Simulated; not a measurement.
A set of 12 reactions (group exchange), with CCSD(T)/CBS values in kJ/mol:

```tsv
reaction	ΔE
`C=CCCCCCCCCCC` + `C#N` → `CCCCCCCCCC#N` + `C=CC`	-22.9
`F[SiH]([SiH3])C[SiH3]` + `[OH][GeH]([OH])[OH]` → `[OH][Ge]([OH])([OH])[SiH3]` + `F[SiH2]C[SiH3]`	-21.7
`B[CH2][SnH2][CH3]` + `CBCF` → `BC(F)BC` + `[CH3][SnH2][CH3]`	21.9
`B/C=C/C` + `NB([SiH3])CF` → `BCB(N)[SiH3]` + `C/C=C\F`	-0.9
`C[SiH2][CH2][AlH2]` + `C[SiH2]Br` → `CC[SiH2]Br` + `[AlH2][CH2][SiH3]`	53.1
`[OH][Ga]([OH])[O][SiH3]` + `CC(C)=CF` → `C/C([SiH3])=C\F` + `C[O][Ga]([OH])[OH]`	169.4
`CC(C)CCO` + `CC` → `CCCC(C)C` + CH₃OH	12.9
`O[SiH]1BO1` + `BC=S` → `B[SiH]1BO1` + `OC=S`	157.5
`CSBO` + SiH₄ → `CSB[SiH3]` + H₂O	116.2
`C/C(O)=C\[SeH]` + `CC[TeH]` → `CC([SeH])[TeH]` + `C=C(C)O`	-9.8
`[OH][Ga]([OH])[O][SiH3]` + `FC(Cl)Cl` → `[OH][Ga]([Cl])[O][SiH3]` + `OC(F)Cl`	-88.4
`[CH3][Bi]([F])[F]` + `COCOC=O` → `C[O][Bi]([F])[F]` + `CCOC=O`	-80.7
```

Computed with an electronic-structure code on PBE0-D4/def2-TZVP structures; ΔE is electronic, products minus reactants. CBS: MP2 limit from def2 TZ/QZ plus the TZ coupled-cluster correction, frozen cores. This one scheme is used for every species. Double bonds are as drawn, so ΔE can hold a change between cis and trans. Functionals use def2-TZVPP. B3LYP here is the variant with VWN-RPA as its local correlation; programs differ in this. def2 core potentials past Kr. For Bi, Br, Ga, Ge, Se, Sn, Te outer-core shells are correlated without core-valence functions, which leaves a few kJ/mol of doubt a bond. Scalar relativity is left out up to krypton. Each species was taken in one conformer, which may not be the lowest. Close contacts that the SMILES don't draw, and that count in the energies: S···B 2.17 Å in `BC=S`.

(1) Give the mean, mean absolute and largest difference (level minus CCSD(T)/CBS, kJ/mol) for: PBE-D4, r2SCAN-D4, PBE0-D4, B3LYP-D4, ωB97X-V, PBE, r2SCAN, PBE0, MP2/def2-TZVPP, CCSD/def2-TZVPP, HF/def2-QZVPP, MP2/def2-QZVPP, HF/CBS(def2), MP2/CBS(def2). (Estimate.)

The largest T1 diagnostic in the set is 0.021, for `BC=S` (customary mark 0.02).

CCSD(T)/CBS is a level of theory with its own doubt, and the functionals carry their triple-zeta basis error, so these figures describe this set and don't rank the functionals.

Results:

(1) Computed: 
```
          level  mean  mean absolute  largest
         PBE-D4  -5.1            7.6    -29.2
      r2SCAN-D4  -2.3            6.0    -16.5
        PBE0-D4  -3.0            6.7    -18.9
       B3LYP-D4  -2.2            5.5    -18.6
        ωB97X-V  -1.5            5.5    -12.3
            PBE  -4.9            8.1    -29.9
         r2SCAN  -2.4            6.3    -16.5
           PBE0  -2.9            7.2    -19.3
 MP2/def2-TZVPP   1.5            3.0     10.4
CCSD/def2-TZVPP   0.6            3.5      8.4
  HF/def2-QZVPP   1.4           13.2     29.7
 MP2/def2-QZVPP   1.4            3.9     12.8
   HF/CBS(def2)   1.4           13.1     29.7
  MP2/CBS(def2)   1.3            4.3     14.0
```

Wall times of runs on species here (3 to 36 atoms): PBE-D4/def2-TZVPP single point (47 runs), 0.25 to 17 s each on 2 to 11 threads, plus one NVIDIA H100 GPU for 5 of the runs; B3LYP-D4/def2-TZVPP single point (47 runs), 0.25 to 32 s each on 2 to 11 threads, plus one NVIDIA H100 GPU for 5 of the runs; wB97X-V/def2-TZVPP single point (47 runs), 0.5 to 17 s each on 2 to 11 threads, plus one NVIDIA H100 GPU for 5 of the runs; MP2/def2-QZVPP single point (40 runs), 3.8 to 41 s each on 2 to 11 threads, plus one NVIDIA H100 GPU for 9 of the runs; CCSD(T)/def2-QZVPP single point (7 runs), 1.4 s to 4.8 min each on 2 threads; PBE0-D4/def2-TZVP vibrational analysis (28 runs), 0.8 s to 4.3 min each on 2 to 4 threads. They ran on various AMD EPYC, Arm Neoverse and Intel Xeon processors (where recorded). Some hosts and some GPUs were shared, so the times are rough. The program was a development build.
